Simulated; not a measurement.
`CBN` + `NCS` → `CBSCN` + NH₃  (ligand exchange at a B–N bond)

Calculated with an electronic-structure code (gas phase, PBE0-D4/def2-TZVP geometries, no zero-point term in ΔE). CCSD(T)/CBS is the MP2 limit (def2-TZVPP, def2-QZVPP) plus CCSD(T) − MP2 in def2-TZVPP, frozen cores. This one scheme is used for every species. DFT in def2-TZVPP. B3LYP here is the variant with VWN-RPA as its local correlation; programs differ in this. Each species was taken in one conformer, which may not be the lowest.

`CBN`:

Z-matrix (Å, degrees):
```
C
B 1 1.568
H 1 1.095 2 110.4
H 1 1.096 2 110.3 3 116.2
H 1 1.094 2 114.3 3 -121.9
N 2 1.392 1 122.0 3 122.1
H 2 1.202 1 121.0 3 -57.9
H 6 1.005 2 123.2 1 180.0
H 6 1.007 2 123.1 1 -0.0
```

`NCS`:

Z-matrix (Å, degrees):
```
C
S 1 1.811
N 1 1.444 2 112.7
H 1 1.097 2 107.3 3 -128.3
H 1 1.092 2 104.7 3 117.9
H 2 1.342 1 96.7 3 83.9
H 3 1.012 1 111.0 2 -65.0
H 3 1.014 1 110.4 2 175.5
```

`CBSCN`:

Z-matrix (Å, degrees):
```
C
B 1 1.560
H 1 1.096 2 109.7
H 1 1.091 2 114.8 3 -122.3
H 1 1.096 2 109.7 3 115.2
S 2 1.769 1 121.3 3 122.2
H 2 1.202 1 121.1 3 -57.7
C 6 1.855 2 103.0 1 -178.4
N 8 1.425 6 116.9 2 73.8
H 8 1.089 6 106.6 2 -49.6
H 8 1.091 6 104.7 2 -164.3
H 9 1.012 8 111.1 6 -62.5
H 9 1.012 8 111.7 6 58.1
```

NH₃:

Z-matrix (Å, degrees):
```
N
H 1 1.013
H 1 1.013 2 107.1
H 1 1.013 2 107.1 3 -114.5
```

CCSD(T)/CBS gives +22.3 kJ/mol.

**Question.** Another level gave +22.9 kJ/mol. Which?
A. PBE0/def2-TZVPP
B. B3LYP/def2-TZVPP
C. HF/def2-TZVPP
D. PBE-D4/def2-TZVPP

**Answer.** A. PBE0 22.9, PBE-D4 14.8, B3LYP 30.6, HF/def2-TZVPP 40.1 kJ/mol.

Largest T1 diagnostic among the species: 0.013.

The D4 term adds −6.2 kJ/mol with B3LYP and −3.6 kJ/mol with PBE0; it sums over pairs of atoms, weighted by their polarisabilities, and B3LYP, whose exchange is more repulsive, gets the larger term. In def2-TZVPP, CCSD(T) changes the Hartree–Fock value by −17.1 kJ/mol (the triples alone add −4.8 kJ/mol) and MP2 changes it by −20.7 kJ/mol.

CCSD(T)/CBS has its own doubt, a few kJ/mol and more with outer-core shells, so smaller differences from it don't rank the levels.

Wall times of runs on species here (4 to 13 atoms): PBE0-D4/def2-TZVPP single point (4 runs), 0.46 to 2.5 s each on 2 to 4 threads; PBE-D4/def2-TZVPP single point (4 runs), 1.1 to 2.2 s each on 2 to 4 threads; CCSD(T)/def2-QZVPP single point, 10 s on 2 threads; PBE0-D4/def2-TZVP relaxation (4 runs), 2.4 to 41 s each on 2 to 4 threads; CCSD(T)/def2-TZVPP single point (4 runs), 1.6 s to 2.8 min each on 2 to 4 threads; PBE0-D4/def2-TZVP vibrational analysis (3 runs), 7.5 to 65 s each on 2 threads. They ran on AMD EPYC 7R13 or Arm Neoverse V2 (where recorded). Some hosts were shared, and the program was a development build.
